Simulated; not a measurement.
Values are calculated unless marked as measured or tabulated.
Lv I, configuration [Rn] 5f14 6d10 7p4 7d2 (a chosen configuration; the ground configuration is not known).

Code: a radial shooting solver on a logarithmic mesh with Libxc functionals. Model: Dirac Kohn-Sham, BP86, spin-unpolarised, spherical densities, finite nucleus; open shells are shared between the two j in proportion to 2j + 1; Fermi nuclear charge, rms radius 6.12 fm (estimated from 0.836 A^(1/3) + 0.57 fm).

Energy parts (Ry):
part                        energy
total                 -104483.3277
kinetic                155826.8108
electron-nucleus      -295386.7340
Hartree                 36597.9633
exchange-correlation    -1521.3678

Orbitals (lengths in bohr, moments of r in powers of bohr; <r^-3> diverges for s and p1/2):
orbital,occ.,eigenvalue (Ry),<r^-3>,<1/r>,<r^4>,<r>
1s1/2,2,-15508.91,-,204.4,4.949e-08,0.009154
2s1/2,2,-3209.282,-,55.60,5.758e-06,0.03748
2p1/2,2,-3141.328,-,57.03,2.894e-06,0.02864
2p3/2,4,-2162.161,85140,30.00,9.977e-06,0.04280
3s1/2,2,-868.2271,-,19.23,0.0002100,0.1000
3p1/2,2,-832.0417,-,19.46,0.0001660,0.09191
3p3/2,4,-593.8079,23570,12.29,0.0004036,0.1172
3d3/2,4,-534.2964,4280,12.19,0.0002406,0.09963
3d5/2,6,-495.5961,2751,11.21,0.0002987,0.1063
4s1/2,2,-253.5333,-,8.117,0.003928,0.2148
4p1/2,2,-235.1240,-,8.098,0.003720,0.2096
4p3/2,4,-166.4402,7030,5.672,0.007925,0.2552
4d3/2,4,-137.2476,1258,5.504,0.007400,0.2462
4d5/2,6,-126.6268,777.1,5.154,0.008811,0.2579
4f5/2,6,-88.43695,213.9,4.946,0.006995,0.2368
4f7/2,8,-85.27564,192.1,4.816,0.007583,0.2423
5s1/2,2,-69.13657,-,3.752,0.05539,0.4225
5p1/2,2,-60.64584,-,3.668,0.05922,0.4271
5p3/2,4,-40.46505,2061,2.730,0.1238,0.5146
5d3/2,4,-27.95381,337.7,2.532,0.1579,0.5396
5d5/2,6,-25.17535,204.1,2.387,0.1890,0.5645
6s1/2,2,-14.65692,-,1.701,0.8730,0.8444
6p1/2,2,-11.41030,-,1.599,1.103,0.8899
5f5/2,6,-10.24168,43.80,2.045,0.3481,0.6344
5f7/2,8,-9.61449,38.71,1.992,0.3824,0.6492
6p3/2,4,-6.78965,445.3,1.201,2.635,1.104
6d3/2,4,-2.90254,53.25,0.9735,6.293,1.338
6d5/2,6,-2.47744,30.69,0.9094,8.099,1.422
7p1/2,1.33333,-1.34300,-,0.5985,41.98,2.172
7p3/2,2.66667,-0.71713,55.09,0.4400,129.9,2.860
7d3/2,0.8,-0.10648,2.321,0.2388,1973,5.287
7d5/2,1.2,-0.08868,1.246,0.2185,2739,5.756

The highest occupied level is 7d5/2 at -1.207 eV. The density falls to 0.001 e/bohr^3 at r = 5.58 bohr. The electron density at the nucleus is 5.053e+07 e/bohr^3. Summed over all electrons, <r^2> = 150.0 bohr^2, which gives a Langevin (diamagnetic) susceptibility term of -119 x 10^-6 cm^3/mol.

Time and hardware: the run behind this needed 0.21 s of wall time on one thread (processor not recorded).
